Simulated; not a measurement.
S12+, configuration 1s1 2s2 3d1 (not the ground configuration).

Calculated with a radial shooting solver on a logarithmic mesh with Libxc functionals: Dirac Kohn-Sham, SOGGA, spin-unpolarised, spherical densities, finite nucleus; open shells fill j = l - 1/2 first; Fermi nuclear charge, rms radius 3.2611 fm.

Energy parts (eV):
part                      energy
total                  -5246.901
kinetic                 5280.924
electron-nucleus      -10896.799
Hartree                  568.326
exchange-correlation    -199.353

Orbitals (lengths in bohr, moments of r in powers of bohr; r(max) is where P^2 peaks):
orbital  occ.  eigenvalue (eV)   r(max)
1s1/2       1        -3148.649  0.06236
2s1/2       2        -669.2041   0.3414
3d3/2       1        -249.0414   0.6539
3d5/2       0        -248.8717   0.6546

The highest occupied level is 3d3/2 at -249.04 eV. The electron density at the nucleus is 1731 e/bohr^3. The density falls to 0.001 e/bohr^3 at r = 1.71 bohr. Summed over all electrons, <r^2> = 1.066 bohr^2, which gives a Langevin (diamagnetic) susceptibility term of -0.845 x 10^-6 cm^3/mol.

Time and hardware: the run behind this took 0.04 s of wall time on one thread (processor not recorded).
